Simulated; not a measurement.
## Molecular dynamics of C$_{2}$H$_{7}$ClFNOSi

Input:

```yaml
crystal:
  periodic: [false, false, false]
  atoms:
    - { symbol: Si, position_ang: [-0.114849, -0.012661, 0.097446] }
    - { symbol: "N", position_ang: [-0.024243, -0.020496, 1.812504] }
    - { symbol: C, position_ang: [-1.185439, -0.346338, 2.649359] }
    - { symbol: H, position_ang: [-2.023535, -0.689903, 2.036936] }
    - { symbol: H, position_ang: [-0.930745, -1.148786, 3.35397] }
    - { symbol: H, position_ang: [-1.513989, 0.532392, 3.220022] }
    - { symbol: C, position_ang: [1.195157, 0.349323, 2.544402] }
    - { symbol: H, position_ang: [1.495596, -0.464081, 3.217985] }
    - { symbol: H, position_ang: [2.011304, 0.538751, 1.845181] }
    - { symbol: H, position_ang: [1.026919, 1.255394, 3.142353] }
    - { symbol: F, position_ang: [1.447097, 0.19849, -0.497421] }
    - { symbol: O, position_ang: [-1.126847, 1.199386, -0.505481] }
    - { symbol: H, position_ang: [-1.445824, 1.280577, -1.417991] }
    - { symbol: Cl, position_ang: [-0.854805, -1.899147, -0.707663] }
basis:
  gaussian: { orbitals: "6-31G" }
hamiltonian:
  xc: b3lyp
  dispersion: d4
md:
  timestep: 0.5
  n_steps: 258
  ensemble: nvt_nose_hoover
  temperature: 300.0
  initial_velocities: maxwell_boltzmann
  seed: 256696
  nose_hoover: { tau: 100.0, chain_length: 3 }
```

Launched with:

```bash
$ dft run input.yaml --threads 1 --pin off --max-ram 2048MiB --backend cpu --events-out ev --progress --plain --runs-dir out
```

It starts from a relaxed structure.

Output, in part (step lines, the closing report, with atoms numbered from 0):

```
md step     0: t =     0.00 fs  T =   300.0 K  F+E_penalty+E_count = -28843.17832448 eV  E_kin = 0.465336 eV  conserved = -28842.71298849 eV  (27 SCF iters)
[... lines left out ...]
Total energy: -28842.85260573 eV, -1059.9552828730 hartree
Atom 0 at    -0.094934    -0.027337     0.076756 Å, force    -1.303077    -0.127641     1.731638 eV/Å
Atom 1 at    -0.008927    -0.038663     1.853166 Å, force    -0.401818    -1.208764    -1.853745 eV/Å
Atom 2 at    -1.058593    -0.681633     2.686893 Å, force     0.753607     0.205237    -0.878813 eV/Å
Atom 3 at    -1.622177    -1.354733     2.053883 Å, force    -0.190151    -0.375440    -0.128253 eV/Å
Atom 4 at    -0.639429    -1.255547     3.515922 Å, force     0.221636     0.037370     0.035560 eV/Å
Atom 5 at    -1.744890     0.055719     3.049124 Å, force    -0.564732     0.620780     0.590317 eV/Å
Atom 6 at     1.075615     0.678198     2.493617 Å, force    -1.527466     1.255166     1.918939 eV/Å
Atom 7 at     1.170883     0.257937     3.510020 Å, force     0.264341     0.158033    -0.202081 eV/Å
Atom 8 at     2.020553     0.649225     2.016550 Å, force     0.916835    -0.373608    -0.860439 eV/Å
Atom 9 at     0.785757     1.754446     2.616384 Å, force     0.374622    -0.449940     0.078098 eV/Å
Atom 10 at     1.455343     0.090385    -0.450991 Å, force     1.342599     0.175860    -0.602430 eV/Å
Atom 11 at    -0.997559     1.246436    -0.530184 Å, force    -0.061533    -0.059899     0.326626 eV/Å
Atom 12 at    -0.960346     1.877799    -1.250223 Å, force     0.113689    -0.007421    -0.292260 eV/Å
Atom 13 at    -0.952984    -1.860815    -0.719801 Å, force     0.061449     0.150268     0.136844 eV/Å
Dipole moment:    -0.022154     0.466462     0.351407 e Å
```

The steps, from the saved trajectory:

| time (fs) | T (K) | potential energy less start (eV) | conserved less start (meV/atom) |
| --- | --- | --- | --- |
| 0 | 300 | 0.000 | 0.00 |
| 4 | 190 | 0.172 | 0.07 |
| 8 | 98 | 0.315 | 0.12 |
| 12 | 150 | 0.235 | 0.06 |
| 16 | 162 | 0.216 | 0.04 |
| 20 | 132 | 0.265 | 0.07 |
| 24 | 131 | 0.269 | 0.09 |
| 28 | 179 | 0.197 | 0.06 |
| 32 | 206 | 0.157 | 0.03 |
| 36 | 145 | 0.256 | 0.07 |
| 40 | 98 | 0.333 | 0.09 |
| 44 | 141 | 0.268 | 0.07 |
| 48 | 208 | 0.168 | 0.05 |
| 52 | 203 | 0.184 | 0.07 |
| 56 | 153 | 0.268 | 0.09 |
| 60 | 145 | 0.284 | 0.07 |
| 64 | 141 | 0.295 | 0.06 |
| 68 | 111 | 0.348 | 0.08 |
| 72 | 129 | 0.325 | 0.08 |
| 76 | 162 | 0.280 | 0.08 |
| 80 | 185 | 0.252 | 0.08 |
| 84 | 250 | 0.162 | 0.06 |
| 88 | 216 | 0.225 | 0.07 |
| 92 | 123 | 0.377 | 0.10 |
| 96 | 161 | 0.325 | 0.07 |
| 100 | 217 | 0.246 | 0.06 |
| 104 | 212 | 0.264 | 0.08 |
| 108 | 203 | 0.287 | 0.10 |
| 112 | 201 | 0.300 | 0.09 |
| 116 | 192 | 0.321 | 0.07 |
| 120 | 163 | 0.372 | 0.09 |
| 124 | 181 | 0.350 | 0.10 |
| 128 | 217 | 0.302 | 0.07 |

The run went to its last step. The conserved energy stayed within 0.12 meV per atom of its start (net change 0.1 meV per atom), so the integration is sound. The mean temperature of the second half is 40 % below the set value. A run of 0.13 ps of so small a system gives no equilibrium averages. Limits of this set-up: no polarisation functions.

The same pairs are bonded in the first frame and the last. Pairs count as bonded within 1.25 times the sum of covalent radii (0.12 Å more for H–H).

Last frame:

```xyz
14
Properties=species:S:1:pos:R:3
Si -0.095 -0.027 0.077
N -0.009 -0.039 1.853
C -1.059 -0.682 2.687
H -1.622 -1.355 2.054
H -0.639 -1.256 3.516
H -1.745 0.056 3.049
C 1.076 0.678 2.494
H 1.171 0.258 3.510
H 2.021 0.649 2.017
H 0.786 1.754 2.616
F 1.455 0.090 -0.451
O -0.998 1.246 -0.530
H -0.960 1.878 -1.250
Cl -0.953 -1.861 -0.720
```

Run time: 35 min on 1 thread of Arm Neoverse V1 (shared host), peak memory 0.23 GiB.
